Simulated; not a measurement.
The input:
Input:
```yaml
crystal:
  periodic: [false, false, false]
  atoms:
    - {symbol: As, position_ang: [0.00000000, 0.00000000, 0.00000000]}
basis:
  gaussian:
    orbitals: 3-21G.json
hamiltonian:
  xc: b3lyp
total_charge: 2
magnetization: {spin_polarized: true, initial_magnetization: 3}
```
The basis file holds 3-21G in the JSON format of the Basis Set Exchange, with Cartesian d functions. The input sets As²⁺ in a quartet (4s¹4p²), an excited state: the ion's ground state is a doublet (4s²4p¹).

What is the computed number of basis functions (B3LYP/3-21G)?

23

Predict the total energy from B3LYP/3-21G.

-2223.7806 Eh
